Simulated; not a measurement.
Consider the redistribution: `C[SiH](C)O[SiH](C)C` + `BN(C)C` → `CN(C)[SiH](C)C` + `BO[SiH](C)C`.

Program: an electronic-structure code. Geometries: PBE0-D4/def2-TZVP. ΔE: electronic, gas phase. CCSD(T)/CBS is the MP2 limit (def2-TZVPP, def2-QZVPP) plus CCSD(T) − MP2 in def2-TZVPP, frozen cores. DFT in def2-TZVPP. B3LYP here is the variant with VWN-RPA as its local correlation; programs differ in this. One conformer a species, not always the lowest.

Task: Is it downhill or uphill in electronic energy at CCSD(T)/CBS, and by how much? (Estimate.)

Result: Computed: Uphill: ΔE = +92.7 kJ/mol.

Task: What do these levels give: r2SCAN-D4, PBE0-D4, ωB97X-V, ωB97M-V, B2PLYP, PBE, B3LYP, HF/def2-TZVPP, CCSD(T)/def2-TZVPP, HF/def2-QZVPP, MP2/def2-QZVPP, SCS-MP2/def2-QZVPP? (Best estimate.)

Result: The calculation gave: r2SCAN-D4 93.0, PBE0-D4 90.1, ωB97X-V 88.5, ωB97M-V 89.3, B2PLYP 92.5, PBE 90.5, B3LYP 93.0, HF/def2-TZVPP 91.0, CCSD(T)/def2-TZVPP 91.7, HF/def2-QZVPP 91.5, MP2/def2-QZVPP 91.6, SCS-MP2/def2-QZVPP 91.9 kJ/mol.

Largest T1 diagnostic among the species: 0.012.

Wall time of a run on species here: PBE0-D4/def2-TZVP vibrational analysis, 5 min. It ran on 2 threads (processor not recorded). Development build of the program.
